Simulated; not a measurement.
Program: an electronic-structure code. Geometries: PBE0-D4/def2-TZVP. ΔE: electronic, gas phase. CBS: MP2 limit from def2 TZ/QZ plus the TZ coupled-cluster correction, frozen cores. Elements past krypton have def2 core potentials. For Ge, I outer-core shells are correlated without core-valence functions, which leaves a few kJ/mol of doubt a bond. Scalar relativity is left out up to krypton. Each species was taken in one conformer, which may not be the lowest.

Reaction (formal exchange of groups at a C–C bond): `F[CH]([GeH3])CCl` + `Cl[SiH2]I` → `ClC[SiH](Cl)I` + `F[CH2][GeH3]`

`F[CH]([GeH3])CCl`:

Cartesian coordinates in Å:
```
F 0.180 -0.193 -1.840
C 0.466 0.053 -0.506
Ge -0.248 -1.463 0.569
C -0.130 1.363 -0.086
Cl 0.628 2.754 -0.912
H 1.556 0.085 -0.404
H -1.781 -1.457 0.486
H 0.196 -1.288 2.031
H 0.316 -2.767 -0.003
H 0.011 1.514 0.985
H -1.194 1.400 -0.319
```

`Cl[SiH2]I`:

Cartesian coordinates in Å:
```
Cl -1.283 -1.533 0.122
Si 0.097 -0.026 0.160
I -0.109 1.382 -1.805
H 1.445 -0.628 0.166
H -0.150 0.804 1.357
```

`ClC[SiH](Cl)I`:

Cartesian coordinates in Å:
```
Cl -0.217 -2.223 0.454
C 0.670 -0.766 -0.051
Si -0.523 0.674 -0.144
Cl 0.494 2.259 -0.953
I -1.329 1.235 2.071
H 1.109 -0.956 -1.032
H 1.471 -0.582 0.665
H -1.676 0.359 -1.010
```

`F[CH2][GeH3]`:

Cartesian coordinates in Å:
```
F 0.261 1.608 -1.100
C -0.076 1.012 0.106
Ge 0.054 -0.953 -0.041
H -1.094 1.314 0.365
H 0.604 1.387 0.876
H 1.492 -1.350 -0.402
H -0.327 -1.564 1.319
H -0.914 -1.455 -1.122
```

```
           species  CCSD(T)/CBS(def2) energy (Eh)
`F[CH]([GeH3])CCl`                    -2715.37555
       `Cl[SiH2]I`                    -1047.58245
   `ClC[SiH](Cl)I`                    -1546.03243
    `F[CH2][GeH3]`                    -2216.93494
```

Problem. Work out ΔE.

Solution. ΔE = (-1546.03243) + (-2216.93494) − (-2715.37555) − (-1047.58245) = -0.00937 Eh = -24.6 kJ/mol.

Largest T1 diagnostic among the species: 0.011.

In def2-TZVPP, CCSD(T) changes the Hartree–Fock value by −4.6 kJ/mol (the triples alone add −0.5 kJ/mol) and MP2 changes it by −8.3 kJ/mol. The D4 term adds −4.7 kJ/mol with B3LYP and −2.6 kJ/mol with PBE0; it sums over pairs of atoms, weighted by their polarisabilities, and B3LYP, whose exchange is more repulsive, gets the larger term.

B3LYP here is the variant with VWN-RPA as its local correlation; programs differ in this.

Wall-clock times of runs on species here (5 to 11 atoms): PBE0-D4/def2-TZVPP single point (4 runs), 1.4 to 8.5 s each on 2 to 4 threads; PBE0-D4/def2-TZVP relaxation (4 runs), 9.5 to 37 s each on 2 to 4 threads, plus one NVIDIA H100 GPU for one of the runs; CCSD(T)/def2-TZVPP single point (4 runs), 7 s to 4.6 min each on 2 to 4 threads, plus one NVIDIA H100 GPU for one of the runs; PBE0-D4/def2-TZVP vibrational analysis (3 runs), 22 s to 2.9 min each on 2 to 4 threads. They ran on AMD EPYC 7R13 or Arm Neoverse V1 (where recorded). Some hosts and some GPUs were shared with other jobs. The program was a development build.
